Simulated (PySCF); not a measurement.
## Shieldings and the share of exact exchange

Molecule: SMILES [BH3-][NH2+]C1CC1, C$_{3}$H$_{10}$BN.

Geometry:
```tsv
atom	x (Å)	y (Å)	z (Å)
B1	-2.068	-0.175	0.105
N2	-0.691	0.633	-0.229
C3	0.475	-0.202	-0.469
C4	1.286	-0.649	0.693
C5	1.855	0.347	-0.282
H6	-2.917	0.698	0.254
H7	-2.276	-0.885	-0.872
H8	-1.847	-0.812	1.127
H9	-0.863	1.219	-1.048
H10	-0.507	1.278	0.542
H11	0.285	-0.913	-1.276
H12	1.662	-1.674	0.691
H13	0.986	-0.288	1.682
H14	2.636	0.025	-0.976
H15	1.956	1.385	0.050
```

GIAO shieldings (ppm, equivalent atoms averaged) in PySCF 2.14 on the PBE0-D3(BJ)/def2-SVP geometry, basis pcSseg-1, gas phase, non-relativistic:

```tsv
functional	exact exchange (%)	σ(N2)	σ(C3)	σ(C4/C5)
BLYP	0	176.7	141.0	166.5
BP86	0	184.4	145.6	171.0
PBE	0	183.5	146.0	171.4
PBE0	25	193.9	152.8	176.7
mPW1PW91	25	193.1	151.9	175.7
BHandHLYP	50	196.3	154.5	177.5
HF	100	210.4	166.5	186.7
```

(1) Fit each shielding as a line in the percentage of exact exchange.

(2) What does the line predict for B3LYP (20 %), and what does the run give?

Results:

(1) σ(N2) = 183.0 + 0.29 x (rms 3.1 ppm); σ(C3) = 144.9 + 0.22 x (rms 2.0 ppm); σ(C4/C5) = 170.3 + 0.17 x (rms 1.9 ppm). The functionals also differ in their semilocal parts, which the line can't hold; Hartree–Fock has no correlation at all.

(2) σ(N2): 188.8 predicted, 185.8 computed; σ(C3): 149.3 predicted, 146.9 computed; σ(C4/C5): 173.7 predicted, 171.3 computed ppm.

Run times: 8 timed runs behind this (inputs of 15 atoms) took 6.9 to 27 s of wall time each (median 19 s), on one thread of various Arm Neoverse and Intel Xeon processors. Of these: HF/pcSseg-1 NMR shielding, 6.9 s; mPW1PW91/pcSseg-1 NMR shielding, 10 s; PBE/pcSseg-1 NMR shielding, 25 s; PBE0/pcSseg-1 NMR shielding, 27 s. This isn't a like-for-like benchmark. The hosts were shared, so the times are rough.
